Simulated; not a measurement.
Frontier orbitals of CH₃ClFNbS (`[CH3][Nb]([F])(=[S])[Cl]`).

Charge 0, multiplicity 1. Correlated methods include outer-core shells of Nb, which these sets cover unevenly. Nb takes the def2 core potential. All single points use the PBE0-D4/def2-TZVP geometry. Basis def2-TZVPP, the Gaussian-basis code of the program.

```
functional  HOMO (eV)  LUMO (eV)  gap (eV)
       PBE      -6.94      -3.62      3.32
    revPBE      -6.88      -3.54      3.34
      PBE0      -8.12      -2.83      5.29
 CAM-B3LYP      -9.36      -1.73      7.63
   ωB97M-V     -10.21      -0.72      9.49
```

Against PBE, PBE0 changes HOMO and LUMO by −1.18 and +0.79 eV, ωB97M-V by −3.27 and +2.90 eV. A gap of 3.32 eV thus becomes 9.49 eV for the same molecule, so an orbital gap means little without its functional.

Wall times of runs on this molecule (8 atoms): PBE0-D4/def2-TZVPP single point, 4 s; PBE0-D4/def2-TZVP vibrational analysis, 2.2 min. They ran on 4 threads of Arm Neoverse V1. The hosts were shared, so the times are rough. The program was a development build.
